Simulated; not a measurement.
Question: The table gives one normalised radial function P(r) = r R(r) of Rf9+ in [Rn] 5f9 (r in bohr). Method: scalar-relativistic Kohn-Sham, PBE, spin-polarised, spherical densities, finite nucleus; open shells are filled with parallel spins first (spin-orbit coupling, left out, can overturn this in heavy ions); Fermi nuclear charge, rms radius 5.95 fm (estimated from 0.836 A^(1/3) + 0.57 fm); computed with a radial shooting solver on a logarithmic mesh with Libxc functionals.

r,P
0.000647,0.0000
0.001005,0.0000
0.001547,0.0001
0.002403,0.0002
0.003731,0.0007
0.005793,0.0023
0.008995,0.0069
0.01397,0.0199
0.02169,0.0529
0.03367,0.1220
0.05228,0.2211
0.08118,0.2519
0.125,0.0377
0.1942,-0.3200
0.3015,-0.1582
0.4681,0.4651
0.7268,0.2068
1.128,-0.7657
1.752,-0.8516
2.721,-0.2496
4.224,-0.0140

Which n and l does it have? It may be an empty orbital.

Answer: n = 6, l = 2: the number of nodes gives n - l - 1 = 3, the rise at small r (about r^(l+1), flatter next to the nucleus through relativity) gives l, and the extent must fit the shell. The curve is that of 6d up; the table hardly tells the two spins apart. 6d up (empty): eigenvalue -111.77 eV, 3 radial nodes at r = 0.131, 0.337, 0.799 bohr, <r> = 1.55 bohr, 90 % of the charge inside 2.19 bohr.

Timing: the run behind this took 0.36 s on one thread (processor not recorded).
